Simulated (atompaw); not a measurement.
**How hard is this tantalum (Ta) PAW (atompaw) potential?**

```json
{
  "Element": "Ta",
  "Generator": "atompaw 4.2.0.5",
  "Type": "PAW",
  "Functional": "PBEsol",
  "Relativity": "scalar-relativistic",
  "Frozen core": "[Kr] 4d10 4f14",
  "Valence charge": "13",
  "Reference configuration": "5s2 5p6 5d3 6s2 6p0",
  "Partial waves": "5s (bound): rc 1.55 bohr; 6s (bound): rc 2.50 bohr; 5p (bound): rc 1.70 bohr; 6p (bound, empty): rc 2.50 bohr; 5d (bound): rc 2.50 bohr; 5d channel at 1.3 Ry: rc 2.50 bohr",
  "Local potential": "bessel scheme, radius 2.45 bohr",
  "Core correction": "smooth core density matched at 1.25 bohr",
  "Augmentation charge": "besselshape compensation charge, radius 2.30 bohr; PAW radius 2.50 bohr; waves and projectors: modrrkj vanderbiltortho"
}
```

The pseudo-atom Hamiltonian at the reference potential is diagonalised in spherical Bessel functions j_l(qr) that vanish at 20 bohr, with q² up to the cutoff. All-electron valence levels (Ry): 5s -5.3677, 6s -0.4021, 5p -2.8971, 6p -0.1002, 5d -0.2661.

Question: How do the lowest levels (Ry) of each channel move with the cutoff, and are there ghosts?

Answer:

```csv
cutoff (Ry),s #1,s #2,p #1,p #2,p #3,d #1,d #2,f #1,Σ f·Δε (mRy)
8,-5.1324,-0.3941,-1.3782,-0.0605,0.0573,-0.2242,0.0601,0.1076,9725.6
12,-5.3406,-0.4019,-2.6264,-0.0982,0.0486,-0.2641,0.0590,0.1076,1685.0
21,-5.3666,-0.4021,-2.8944,-0.1002,0.0483,-0.2659,0.0590,0.1076,18.7
30,-5.3674,-0.4021,-2.8961,-0.1002,0.0483,-0.2661,0.0590,0.1076,6.6
45,-5.3677,-0.4021,-2.8970,-0.1002,0.0483,-0.2661,0.0590,0.1076,0.6
55,-5.3677,-0.4021,-2.8970,-0.1002,0.0483,-0.2661,0.0590,0.1076,0.5
400,-5.3677,-0.4021,-2.8971,-0.1002,0.0483,-0.2661,0.0590,0.1076,0.0
```

Result: no extra level below or beside the all-electron valence levels (s, p, d, f tested); 10 mRy is reached at 25 Ry and 1 mRy at 45 Ry.

Time and hardware: the atompaw run behind this took 37 s on one thread (processor not recorded).
